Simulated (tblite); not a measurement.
A tight-binding relaxation on `BOB(C)O[C@H](C)CC`.

Computed with GFN2-xTB geometry optimisation, gas phase (tblite 0.8.0). Start geometry: from a force field or distance geometry. A driver script takes a list of jobs; this job's settings line and coordinates (Å) are shown.

Command:
```bash
OMP_NUM_THREADS=1 python probes_run.py task.json out
```

Input:
```
{"job": {"kind": "relax", "xc": "GFN2-xTB", "basis": "xTB"}, "charge": 0, "multiplicity": 1}
B      2.907100     1.651500     0.122600
O      1.455700     1.361800    -0.072900
B      1.228600    -0.086000    -0.006300
C      2.463900    -1.009400    -0.323400
O     -0.081700    -0.582900    -0.369300
C     -1.085800    -0.396000     0.542500
C     -1.602100    -1.787700     0.889900
C     -2.227700     0.300000    -0.148000
C     -1.743100     1.620100    -0.686500
H      3.425700     1.264700     1.109700
H      3.553300     1.657700    -0.872100
H      2.080800    -1.961600    -0.806200
H      2.968300    -1.234500     0.649300
H      3.122000    -0.556800    -1.086100
H     -0.755600     0.134400     1.474600
H     -2.099900    -1.804100     1.901100
H     -0.789100    -2.539500     0.824900
H     -2.376700    -2.009600     0.111900
H     -3.120500     0.451400     0.526500
H     -2.526700    -0.332700    -1.017300
H     -1.328000     2.247000     0.141800
H     -0.927300     1.448400    -1.424100
H     -2.545800     2.191100    -1.199800
```

Output:
```
step      E/eV     max force
  0    -775.26327    3.888
  1    -776.06995    2.346
  2    -776.46322    1.576
  3    -776.57333    0.921
  4    -776.68828    0.700
  5    -776.73468    0.643
  6    -776.84346    0.689
  7    -776.89422    0.791
  8    -776.96567    0.746
  9    -777.02614    0.546
... (137 lines left out)
147    -777.89088    0.037
148    -777.89111    0.036
149    -777.89131    0.036
150    -777.89146    0.037
151    -777.89158    0.021
152    -777.89167    0.017
153    -777.89171    0.016
154    -777.89176    0.017
155    -777.89178    0.012
156    -777.89179    0.010
```

«max force» is the largest atomic force in eV/Å.

Q: From which step on does the largest force stay under 0.1 eV/Å, and how much energy is left to gain from there?

A: From step 62 (0.080 eV/Å), 57.8 meV above the end.

Summary of the converged run: energy lowered by 60.6 kcal/mol over 156 steps; largest atomic force 0.010 eV/Å at the end.

Q: Give the final coordinates.

A: 0.952 Å rms from the input after alignment:
```
atom  x, y, z in Å
B1     2.0727    1.7034    0.9882
O2     1.7662    0.5990    0.3781
B3     1.3678   -0.5033   -0.2496
C4     2.3871   -1.3334   -1.1619
O5     0.1049   -0.9797   -0.1405
C6    -0.9293   -0.3627    0.6085
C7    -1.6117   -1.4391    1.4514
C8    -1.9228    0.3071   -0.3498
C9    -1.2952    1.4648   -1.1165
H10    2.4948    1.6655    2.0929
H11    1.9297    2.7404    0.4352
H12    1.8831   -2.1427   -1.6793
H13    3.1833   -1.7646   -0.5603
H14    2.8596   -0.6947   -1.9037
H15   -0.5000    0.4039    1.2713
H16   -2.4108   -1.0032    2.0451
H17   -0.8892   -1.9054    2.1165
H18   -2.0266   -2.2050    0.8011
H19   -2.7732    0.6672    0.2321
H20   -2.2817   -0.4464   -1.0532
H21   -0.9317    2.2255   -0.4285
H22   -0.4558    1.1118   -1.7113
H23   -2.0256    1.9185   -1.7827
```

The run took 1.1 s of wall time on Arm Neoverse V2, one thread, shared host with 96 logical CPUs at a one-minute load of 70.
Labels such as C1 count atoms from 1, the log's own numbers from 0.
